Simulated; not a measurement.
The numbers below are computed, except where a source is named.
Species: the fermium ion Fm6+. Configuration: [Rn] 5f8.

Code: a radial shooting solver on a logarithmic mesh with Libxc functionals. Model: scalar-relativistic Kohn-Sham, BLYP, spin-polarised, spherical densities, finite nucleus; open shells are filled with parallel spins first (spin-orbit coupling, left out, can overturn this in heavy ions); Fermi nuclear charge, rms radius 5.89 fm (estimated from 0.836 A^(1/3) + 0.57 fm).

Energy parts (hartree):
part                       energy
total                 -34685.9548
kinetic                42382.9931
electron-nucleus      -88970.1991
Hartree                12449.7241
exchange-correlation    -548.4728

Orbitals (lengths in bohr, moments of r in powers of bohr):
orbital  occ.  eigenvalue (hartree)   <1/r>
1s down     1             -5242.630   143.7
1s up       1             -5242.630   143.7
2s up       1             -1015.772   33.95
2s down     1             -1015.771   33.95
2p up       3             -817.2554   26.91
2p down     3             -817.2540   26.91
3s up       1             -265.6033   12.40
3s down     1             -265.5654   12.40
3p up       3             -211.5294   10.45
3p down     3             -211.4890   10.46
3d up       5             -170.4719   9.593
3d down     5             -170.4398   9.594
4s up       1             -73.22874   5.437
4s down     1             -73.20469   5.436
4p up       3             -55.62052   4.667
4p down     3             -55.60057   4.667
4d up       5             -39.98248   4.209
4d down     5             -39.95998   4.209
4f up       7             -24.17747   3.871
4f down     7             -24.14144   3.871
5s up       1             -19.37615   2.519
5s down     1             -19.26306   2.527
5p up       3             -13.71451   2.143
5p down     3             -13.57269   2.150
5d up       5              -8.32378   1.813
5d down     5              -8.16440   1.818
6s up       1              -5.17945   1.128
6s down     1              -5.05629   1.116
6p up       3              -3.67303  0.9162
6p down     3              -3.58642  0.9021
5f up       7              -3.31101   1.351
5f down     1              -3.15787   1.340
6d up       0              -2.28958  0.6885
6d down     0              -2.24389  0.6747
7s up       0              -2.08070  0.5325
7s down     0              -2.05599  0.5274

The highest occupied level is 5f down at -85.930 eV. Summed over all electrons, <r^2> = 38.90 bohr^2, which gives a Langevin (diamagnetic) susceptibility term of -30.8 x 10^-6 cm^3/mol. Spin moment in Bohr magnetons: 6. The spin density at the nucleus is -26.3 e/bohr^3 (1s 0.1, 2s -5.4, 3s -37.2, 4s 34.7, 5s -119.4, 6s 100.9).

Timing: the run behind this took 0.37 s of wall time on one thread (processor not recorded).
